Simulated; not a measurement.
Kinetic energies: the exact non-interacting value of the Kohn-Sham orbitals and orbital-free approximations, as 100 (|E| - |E exact|)/|E exact|, negative where the magnitude is too small. Species: Rn [Rn]; N4+ [He] 2s1. All-electron calculation, non-relativistic Kohn-Sham, PBE, spin-polarised, spherical densities, point nucleus. Program: a radial shooting solver on a logarithmic mesh with Libxc functionals. Every spin shell is full or empty, so the densities are truly spherical. Functionals are evaluated on that one density, not self-consistently.

| functional | Rn | N4+ |
|---|---|---|
| exact (hartree) | 21865.8 | 48.2656 |
| Thomas-Fermi | -4.49 | -9.93 |
| von Weizsacker | -65.46 | -5.86 |
| TF + vW | +30.05 | +84.21 |
| TF + vW/9 | -0.66 | +0.53 |
| TF + vW/5 | +2.41 | +8.90 |
| LC94 | +0.04 | +0.34 |
| APBEK | +0.06 | +0.29 |
| revAPBEK | +0.19 | +1.12 |
| Perdew 92 | -0.65 | +0.55 |
| Thakkar | -0.78 | +0.54 |
| Pearson | -0.80 | -3.96 |
| LKT | +15.49 | +55.62 |
| PG1 | +12.07 | +48.32 |
| DePristo-Kress | -0.18 | -0.11 |
| Ernzerhof | -0.45 | +3.32 |

Of two timed runs behind this, the shorter needed 0.05 s of wall time and the longer 0.2 s, on one thread (processor not recorded).
